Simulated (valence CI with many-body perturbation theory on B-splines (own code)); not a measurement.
## Ra81+: electric-dipole lines

Calculated by valence CI with perturbative core correlation (CI+MBPT): five valence electrons over a frozen Dirac-Fock core [He], radial functions for each j: 9 s, 9 p, 8 d, 6 f, 3 g, 1 h, with the one-electron correlation potential Σ1 (screened to all orders), the two-electron term Σ2, the three-electron term Σ3, Breit, model QED; selected single and double excitations, second order for the rest (own B-spline code, finite nucleus).

The last digits are not significant, and no measured levels were compared; by estimate large intervals hold to a few tenths of a per cent, small ones and those within an open d or f shell to about a per cent. Among the levels kept, up to 1200 cm⁻¹ of a level comes from second order outside the variational space, and about a tenth of that is noise between levels of different J, which matters for small intervals.

Lines 1 to 50 of 256 in falling wavelength, among levels below 17485 eV, chosen from the strongest by gf and those to the six lowest levels. Wavelengths and rates use the calculated energies. Electric multipoles are in the length gauge, E1 and E2 with the static RPA response of the core. Weak lines are less certain than strong ones. Lines between different terms over intervals too small for the method are left out, as are lines whose strength nearly cancels. The highest levels of a list are the least certain.

Levels are named by their leading jj configuration (3d3/2^4 stands for four electrons in 3d with j = 3/2), which in mixed levels can hold well under half, so a name can repeat and another be missing. Letters in brackets count levels of one name in rising energy.

| λ vac (Å) | Upper | Lower | A (s⁻¹) | log gf | Branch % |
| --- | --- | --- | --- | --- | --- |
| 81.73 | (2s 2p1/2^2 2p3/2 3p1/2) J=5/2 | (2s 2p1/2^2 2p3/2 3s) J=5/2 | 1.08e+10 | -1.19 | 0.0 |
| 81.32 | (2s 2p1/2^2 2p3/2 3p1/2) J=3/2 [a] | (2s 2p1/2^2 2p3/2 3s) J=5/2 | 1.78e+10 | -1.15 | 0.0 |
| 62.78 | (2s^2 2p1/2 2p3/2 3p1/2) J=3/2 [b] | (2s^2 2p1/2 2p3/2 3s) J=5/2 | 2.95e+10 | -1.16 | 0.3 |
| 38.23 | (2s^2 2p1/2 2p3/2 3d5/2) J=3/2 [a] | (2s^2 2p1/2 2p3/2 3p3/2) J=3/2 [b] | 6.95e+10 | -1.22 | 0.0 |
| 38.23 | (2s^2 2p1/2 2p3/2 3d5/2) J=3/2 [b] | (2s^2 2p1/2 2p3/2 3p3/2) J=1/2 [b] | 8.72e+10 | -1.12 | 0.0 |
| 37.07 | (2s 2p1/2^2 2p3/2 3d5/2) J=5/2 | (2s 2p1/2^2 2p3/2 3p3/2) J=5/2 [a] | 8.47e+10 | -0.98 | 0.0 |
| 37.01 | (2s^2 2p1/2 2p3/2 3d5/2) J=5/2 [b] | (2s^2 2p1/2 2p3/2 3p3/2) J=5/2 [b] | 4.88e+10 | -1.22 | 0.0 |
| 36.67 | (2s 2p1/2^2 2p3/2 3d5/2) J=9/2 | (2s 2p1/2^2 2p3/2 3p3/2) J=7/2 | 2.40e+11 | -0.31 | 39.1 |
| 36.44 | (2s 2p1/2^2 2p3/2 3d5/2) J=7/2 | (2s 2p1/2^2 2p3/2 3p3/2) J=5/2 [a] | 2.01e+11 | -0.49 | 0.0 |
| 36.08 | (2s^2 2p1/2 2p3/2 3d5/2) J=7/2 [b] | (2s^2 2p1/2 2p3/2 3p3/2) J=5/2 [b] | 1.79e+11 | -0.55 | 0.0 |
| 36.07 | (2s^2 2p1/2 2p3/2 3d5/2) J=5/2 [b] | (2s^2 2p1/2 2p3/2 3p3/2) J=3/2 [b] | 1.23e+11 | -0.84 | 0.0 |
| 35.92 | (2s^2 2p1/2 2p3/2 3d5/2) J=7/2 [a] | (2s^2 2p1/2 2p3/2 3p3/2) J=5/2 [a] | 2.02e+11 | -0.50 | 0.4 |
| 35.71 | (2s 2p1/2^2 2p3/2 3d5/2) J=3/2 | (2s 2p1/2^2 2p3/2 3p3/2) J=1/2 [a] | 8.65e+10 | -1.18 | 0.0 |
| 35.54 | (2s^2 2p1/2^2 3d5/2) J=5/2 | (2s^2 2p1/2^2 3p3/2) J=3/2 | 2.56e+11 | -0.54 | 0.0 |
| 35.35 | (2s^2 2p1/2 2p3/2 3d5/2) J=9/2 | (2s^2 2p1/2 2p3/2 3p3/2) J=7/2 | 2.57e+11 | -0.32 | 39.2 |
| 34.74 | (2s 2p1/2^2 2p3/2 3d5/2) J=5/2 | (2s 2p1/2^2 2p3/2 3p3/2) J=3/2 [a] | 1.63e+11 | -0.75 | 0.0 |
| 34.34 | (2s^2 2p1/2 2p3/2 3d5/2) J=5/2 [a] | (2s^2 2p1/2 2p3/2 3p3/2) J=3/2 [a] | 1.83e+11 | -0.71 | 0.0 |
| 34.14 | (2s^2 2p1/2 2p3/2 3d5/2) J=3/2 [a] | (2s^2 2p1/2 2p3/2 3p3/2) J=1/2 [a] | 1.50e+11 | -0.98 | 0.0 |
| 33.09 | (2s 2p1/2^2 2p3/2 3d5/2) J=7/2 | (2s 2p1/2^2 2p3/2 3p3/2) J=7/2 | 6.59e+10 | -1.06 | 0.0 |
| 33.08 | (2s 2p1/2^2 2p3/2 3d5/2) J=3/2 | (2s 2p1/2^2 2p3/2 3p3/2) J=3/2 [a] | 1.62e+11 | -0.97 | 0.0 |
| 31.18 | (2s^2 2p1/2 2p3/2 3d5/2) J=3/2 [b] | (2s^2 2p1/2 2p3/2 3p3/2) J=3/2 [a] | 1.15e+11 | -1.17 | 0.0 |
| 29.74 | (2s 2p1/2^2 2p3/2 3p3/2) J=7/2 | (2s^2 2p1/2 2p3/2 3p3/2) J=5/2 [a] | 9.89e+10 | -0.98 | 0.0 |
| 28.17 | (2s 2p1/2^2 2p3/2^2) J=5/2 | (2s^2 2p1/2 2p3/2^2) J=5/2 | 3.27e+10 | -1.63 | 0.2 |
| 26.84 | (2s 2p1/2^2 2p3/2^2) J=5/2 | (2s^2 2p1/2 2p3/2^2) J=3/2 | 4.59e+10 | -1.53 | 0.3 |
| 24.55 | (2s 2p1/2^2 2p3/2^2) J=1/2 | (2s^2 2p1/2 2p3/2^2) J=1/2 | 1.09e+11 | -1.71 | 0.2 |
| 21.45 | (2s 2p1/2^2 2p3/2^2) J=3/2 | (2s^2 2p1/2 2p3/2^2) J=5/2 | 1.28e+11 | -1.45 | 0.1 |
| 20.66 | (2s 2p1/2^2 2p3/2^2) J=3/2 | (2s^2 2p1/2 2p3/2^2) J=3/2 | 3.79e+10 | -2.01 | 0.0 |
| 12.63 | (2s 2p1/2^2 2p3/2 3p3/2) J=5/2 [a] | (2s 2p1/2^2 2p3/2 3s) J=3/2 [b] | 4.82e+11 | -1.16 | 0.1 |
| 12.26 | (2s^2 2p1/2 2p3/2 3d5/2) J=7/2 [a] | (2s 2p1/2^2 2p3/2 3s) J=5/2 | 3.89e+11 | -1.15 | 0.8 |
| 12.10 | (2s^2 2p1/2 2p3/2 3d3/2) J=5/2 [b] | (2s^2 2p1/2 2p3/2 3p1/2) J=3/2 [b] | 3.14e+12 | -0.38 | 0.1 |
| 12.03 | (2s^2 2p1/2 2p3/2 3d3/2) J=3/2 [b] | (2s^2 2p1/2 2p3/2 3p1/2) J=3/2 [b] | 3.35e+12 | -0.54 | 0.1 |
| 11.88 | (2s^2 2p1/2 2p3/2 3d3/2) J=1/2 [b] | (2s^2 2p1/2 2p3/2 3p1/2) J=3/2 [b] | 4.09e+12 | -0.76 | 0.1 |
| 11.80 | (2s^2 2p1/2 2p3/2 3d3/2) J=5/2 [a] | (2s^2 2p1/2 2p3/2 3p1/2) J=5/2 | 1.15e+12 | -0.84 | 0.3 |
| 11.77 | (2s 2p1/2^2 2p3/2 3d3/2) J=5/2 [a] | (2s 2p1/2^2 2p3/2 3p1/2) J=3/2 [a] | 2.63e+12 | -0.49 | 0.8 |
| 11.76 | (2s 2p1/2^2 2p3/2 3d3/2) J=5/2 [a] | (2s 2p1/2^2 2p3/2 3p1/2) J=5/2 | 3.01e+12 | -0.43 | 0.9 |
| 11.76 | (2s^2 2p1/2 2p3/2 3p3/2) J=1/2 [a] | (2s^2 2p1/2 2p3/2 3s) J=3/2 [b] | 1.79e+12 | -1.13 | 11.2 |
| 11.74 | (2s 2p1/2^2 2p3/2 3d3/2) J=3/2 [b] | (2s 2p1/2^2 2p3/2 3p1/2) J=3/2 [b] | 2.41e+12 | -0.70 | 0.5 |
| 11.73 | (2s 2p1/2^2 2p3/2 3d3/2) J=3/2 [b] | (2s 2p1/2^2 2p3/2 3p1/2) J=1/2 | 3.09e+12 | -0.59 | 0.6 |
| 11.72 | (2s 2p1/2^2 2p3/2 3p3/2) J=3/2 [a] | (2s 2p1/2^2 2p3/2 3s) J=3/2 [a] | 5.86e+12 | -0.32 | 0.8 |
| 11.70 | (2s^2 2p1/2 2p3/2 3p3/2) J=3/2 [a] | (2s^2 2p1/2 2p3/2 3s) J=3/2 [b] | 4.05e+12 | -0.48 | 25.0 |
| 11.70 | (2s 2p1/2^2 2p3/2 3d3/2) J=5/2 [b] | (2s 2p1/2^2 2p3/2 3p1/2) J=3/2 [b] | 5.75e+12 | -0.15 | 2.2 |
| 11.68 | (2s 2p1/2^2 2p3/2 3d3/2) J=3/2 [a] | (2s 2p1/2^2 2p3/2 3p1/2) J=3/2 [a] | 4.58e+12 | -0.43 | 0.6 |
| 11.68 | (2s^2 2p1/2^2 3d3/2) J=3/2 | (2s^2 2p1/2^2 3p1/2) J=1/2 | 5.71e+12 | -0.33 | 1.1 |
| 11.68 | (2s 2p1/2^2 2p3/2 3d3/2) J=3/2 [a] | (2s 2p1/2^2 2p3/2 3p1/2) J=5/2 | 1.22e+12 | -1.00 | 0.2 |
| 11.67 | (2s^2 2p1/2 2p3/2 3d5/2) J=7/2 [b] | (2s 2p1/2^2 2p3/2 3s) J=5/2 | 4.69e+11 | -1.12 | 0.0 |
| 11.66 | (2s^2 2p1/2 2p3/2 3d3/2) J=5/2 [a] | (2s^2 2p1/2 2p3/2 3p1/2) J=3/2 [a] | 4.50e+12 | -0.26 | 1.1 |
| 11.66 | (2s^2 2p1/2 2p3/2 3d3/2) J=3/2 [a] | (2s^2 2p1/2 2p3/2 3p1/2) J=3/2 [a] | 2.22e+12 | -0.74 | 0.2 |
| 11.65 | (2s 2p1/2^2 2p3/2 3d3/2) J=7/2 | (2s 2p1/2^2 2p3/2 3p1/2) J=5/2 | 5.68e+12 | -0.03 | 4.7 |
| 11.62 | (2s 2p1/2^2 2p3/2 3p3/2) J=5/2 [b] | (2s 2p1/2^2 2p3/2 3s) J=3/2 [b] | 7.60e+12 | -0.03 | 1.5 |
| 11.61 | (2s^2 2p1/2 2p3/2 3d3/2) J=7/2 | (2s^2 2p1/2 2p3/2 3p1/2) J=5/2 | 5.77e+12 | -0.03 | 4.9 |

Cost: the run behind this took 2.9 min of wall time on one thread of Arm Neoverse V1. The host was shared, so the time is rough.
